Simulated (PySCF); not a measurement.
Nuclear quadrupole coupling in `O=C[C@@H]1C[C@@H]2C[C@@H]2C1`

C7H10O.
Structure used (GFN2-xTB), in Å, numbered top down from 1:
```xyz
18
C7H10O angstrom
O      1.8013    1.4034    1.5546
C      1.6926    0.3487    0.9950
C      1.0973    0.1369   -0.3732
C      0.0376    1.2011   -0.7049
C     -1.2845    0.5365   -0.3899
C     -1.3963   -0.1382    0.9443
C     -1.0631   -0.9421   -0.2765
C      0.4036   -1.2281   -0.5151
H      2.0818   -0.5821    1.4587
H      1.9514    0.2072   -1.0561
H      0.0749    1.4726   -1.7610
H      0.2062    2.0997   -0.1095
H     -2.1706    0.9516   -0.8469
H     -2.3820   -0.2518    1.3697
H     -0.6265    0.0346    1.6811
H     -1.7769   -1.6619   -0.6493
H      0.8047   -1.9585    0.1907
H      0.5398   -1.6234   -1.5234
```

Field gradients from the PBE0/pcSseg-1 density (PySCF, non-relativistic), principal values in atomic units, ordered |Vxx| ≤ |Vyy| ≤ |Vzz|:

| atom | Vxx | Vyy | Vzz |
| --- | --- | --- | --- |
| O1 | 0.4235 | 1.5611 | -1.9847 |

Task: Find the asymmetry η = (Vxx − Vyy)/Vzz and the couplings χ = eQV/h (234.96 MHz × Q in barn × V in au), with Q(17O) = −0.0256 b.

Result: 
```csv
atom,environment,nucleus,η,χzz (MHz),χxx (MHz),χyy (MHz)
O1,aldehyde oxygen,17O,0.57,11.94,-2.55,-9.39
```

The tensor is traceless: Vxx + Vyy + Vzz = 0.

Task: What is Vzz at O1 in SI units (1 au = 9.71736 × 10²¹ V/m²)?

Result: -1.9847 au = -19.286 × 10²¹ V/m².

Task: What couplings would deuterons (Q(2H) = 0.00286 b) have in place of the hydrogens, at this geometry?

Result: 
| atom | bonded to | bond length (Å) | Vzz (au) | η | χzz (kHz) |
| --- | --- | --- | --- | --- | --- |
| H9 | C2 | 1.110 | 0.2655 | 0.01 | 178 |
| H10 | C3 | 1.096 | 0.2991 | 0.02 | 201 |
| H11 | C4 | 1.091 | 0.3071 | 0.03 | 206 |
| H12 | C4 | 1.091 | 0.2996 | 0.01 | 201 |
| H13 | C5 | 1.080 | 0.3312 | 0.08 | 223 |
| H14 | C6 | 1.080 | 0.3331 | 0.07 | 224 |
| H15 | C6 | 1.080 | 0.3305 | 0.10 | 222 |
| H16 | C7 | 1.080 | 0.3308 | 0.08 | 222 |
| H17 | C8 | 1.092 | 0.3049 | 0.03 | 205 |
| H18 | C8 | 1.092 | 0.3049 | 0.02 | 205 |

One conformer (not necessarily the lowest) at the GFN2-xTB geometry, without solvent, vibrations or thermal averaging. GFN2-xTB bond lengths can be off by several hundredths of an ångström, more for odd bonds, and the gradients follow them. The basis is small and wasn't made for field gradients, so the couplings can be 20 % off.

Timing: the PBE0/pcSseg-1 NMR shielding run behind this (18 atoms in its input) needed 54 s of wall time on one thread of Arm Neoverse N1, with a peak memory of 0.84 GiB. The host was shared with other jobs, which can slow a run.
